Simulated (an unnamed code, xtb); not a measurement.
**Two structures of C2H3AlGe**

Structure a is `[CH]1=[CH][Ge][AlH]1`, a singlet and structure b is a singlet given by its coordinates. Both are isolated molecules in the gas phase, relaxed with PBE0-D3(BJ)/pcseg-1.

a (Å):

| atom | x (Å) | y (Å) | z (Å) |
| --- | --- | --- | --- |
| C | -1.6326 | 0.7670 | 1.2560 |
| C | -1.1266 | 1.5541 | 0.2549 |
| Al | -0.0042 | 0.1219 | -0.4130 |
| Ge | -2.0774 | -0.9699 | 0.3941 |
| H | -2.0591 | 1.1548 | 2.1897 |
| H | 1.5568 | 0.1737 | -0.6983 |
| H | -1.3268 | 2.6293 | 0.1878 |

b (Å):

| atom | x (Å) | y (Å) | z (Å) |
| --- | --- | --- | --- |
| C | -0.6982 | 1.2846 | -1.1651 |
| C | -0.5634 | 0.5696 | -0.0768 |
| Al | -1.0175 | 0.2146 | 1.7549 |
| Ge | -1.9215 | 2.2092 | 0.0346 |
| H | -0.3018 | 1.2980 | -2.1771 |
| H | -0.0359 | 0.8168 | 2.8448 |
| H | -2.1462 | -0.8731 | 1.9932 |

Close contacts (Å): C1–C2 1.31, C1–Ge4 1.95, C2–Al3 1.92, C2–Ge4 2.13, Al3–Ge4 2.78, C1–H5 1.09, Al3–H6 1.59, Al3–H7 1.59.

Problem. Which of the two would you expect CCSD(T)/def2-TZVP electronic energies to favour?

Solution. Structure b; the calculation gives E(b) − E(a) = −0.111 eV.

How the difference moves with the method:

| level | geometry | E(b) − E(a) (eV) | departure from the last row (eV) | job, with rough time for the two |
| --- | --- | --- | --- | --- |
| GFN2-xTB | GFN2-xTB | −0.267 | −0.156 | optimisation |
| HF/STO-3G | GFN2-xTB | +0.029 | +0.140 | single point, 0.28 s |
| r2SCAN-D4/def2-SVP | GFN2-xTB | −0.212 | −0.101 | single point, 2.9 s |
| PBE0-D3(BJ)/pcseg-1 | PBE0-D3(BJ)/pcseg-1 | +0.173 | +0.285 | optimisation, 37 s |
| HF/def2-TZVP | PBE0-D3(BJ)/pcseg-1 | −0.088 | +0.023 | part of the CCSD(T) run |
| MP2/def2-TZVP | PBE0-D3(BJ)/pcseg-1 | −0.245 | −0.134 | part of the CCSD(T) run |
| CCSD(T)/def2-TZVP | PBE0-D3(BJ)/pcseg-1 | −0.111 |  | single point, 68 s |

HF/STO-3G, PBE0-D3(BJ)/pcseg-1 put the two in the other order. The largest departure from CCSD(T)/def2-TZVP is that of PBE0-D3(BJ)/pcseg-1, 0.285 eV.

With harmonic frequencies from PBE0-D3(BJ)/pcseg-1 (ideal gas, rigid rotor, one conformer each, 1000 K, 1 atm): the zero-point term adds −0.113 eV; ΔH is −0.180 and ΔG −0.311 eV.

The correlated steps freeze 16 core orbitals; the filled d shell of Ge is correlated, in a basis made for valence electrons. Mirror images aren't counted in ΔG. Run with the unnamed code, xtb 6.7.1; the last row on 2 threads of Arm Neoverse V2 on a shared host.
